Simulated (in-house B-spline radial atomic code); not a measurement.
## TDHF excitations of the actinium ion Ac³⁺

Method: TDHF. Computed with a B-spline radial code for spherical atoms: linear response of the closed shell [Xe] 4f14 5d10 6s2 6p6 with bare exchange (time-dependent Hartree-Fock); scalar-relativistic (spin-free one-electron X2C), finite nucleus, no spin-orbit coupling, no double excitations, S, P, D and F terms only; shells from n = 4 respond. Only terms of natural parity with L up to 3 were computed.

Spin-orbit coupling is strong here, so these LS terms don't match observed levels.

Command:
```bash
python run_td.py task.json out
```
Settings (radii: box in bohr, nucleus in fm):
```
Z                        89
electrons                86
configuration            [Xe] 4f14 5d10 6s2 6p6
hamiltonian              x2c
method                   hf
box_radius               10
wall_radius              10
rms_radius               5.66974
intervals                68
```

Cost of the run: 3.6 s on 1 thread of Intel(R) Xeon(R) Platinum 8559C (Emerald Rapids), on a shared host.

Confined states, up to the first strongly mixed one, which can leave gaps near the end. Labels give the largest channel, * marks a mixed state, and oscillator strengths are full-response dipole values. Energies in eV:

```json
{"state": "6p → 6d 3P", "full response": "19.231", "Tamm-Dancoff": "19.325", "oscillator strength": "-"}
{"state": "6p → 6d 3F", "full response": "19.768", "Tamm-Dancoff": "20.001", "oscillator strength": "-"}
{"state": "6p → 5f 3D", "full response": "?", "Tamm-Dancoff": "?", "oscillator strength": "-"}
{"state": "6p → 6d 1F", "full response": "21.429", "Tamm-Dancoff": "21.484", "oscillator strength": "-"}
{"state": "6p → 7s 3P", "full response": "22.065", "Tamm-Dancoff": "22.082", "oscillator strength": "-"}
{"state": "6p → 7s 1P", "full response": "22.500", "Tamm-Dancoff": "22.523", "oscillator strength": "0.496"}
{"state": "6p → 5f 1D", "full response": "24.287", "Tamm-Dancoff": "24.556", "oscillator strength": "-"}
{"state": "6p → 6d 1P", "full response": "24.598", "Tamm-Dancoff": "25.227", "oscillator strength": "5.86"}
{"state": "6p → 7p 3S", "full response": "26.190", "Tamm-Dancoff": "26.223", "oscillator strength": "-"}
{"state": "6p → 7p 3D", "full response": "27.152", "Tamm-Dancoff": "27.173", "oscillator strength": "-"}
{"state": "6p → 7p 1D", "full response": "?", "Tamm-Dancoff": "?", "oscillator strength": "-"}
{"state": "6p → 7p 1S", "full response": "28.371", "Tamm-Dancoff": "28.498", "oscillator strength": "-"}
{"state": "6p → 7d 3P", "full response": "33.09", "Tamm-Dancoff": "33.10", "oscillator strength": "-"}
{"state": "6p → 7d 3F", "full response": "33.32", "Tamm-Dancoff": "33.35", "oscillator strength": "-"}
{"state": "6p → 8s 3P", "full response": "33.61", "Tamm-Dancoff": "33.61", "oscillator strength": "-"}
{"state": "6p → 7d 1F", "full response": "33.63", "Tamm-Dancoff": "33.64", "oscillator strength": "-"}
```

(1) Where does 6p → 7p 1D lie?

(2) Where does 6p → 5f 3D lie?

(3) How large is the singlet-triplet splitting of 6p → 6d (F terms) in Tamm-Dancoff?

(4) What polarisabilities and dispersion coefficient does the method give?

## Answers

(1) At 27.500 eV in full response, 27.517 eV in Tamm-Dancoff.

(2) At 20.674 eV in full response, 20.744 eV in Tamm-Dancoff.

(3) 1.48 eV, from the unrounded values.

(4) Dipole 9.81 bohr³, quadrupole 40.57 bohr⁵, C6 77.76 hartree·bohr⁶ for two such species.
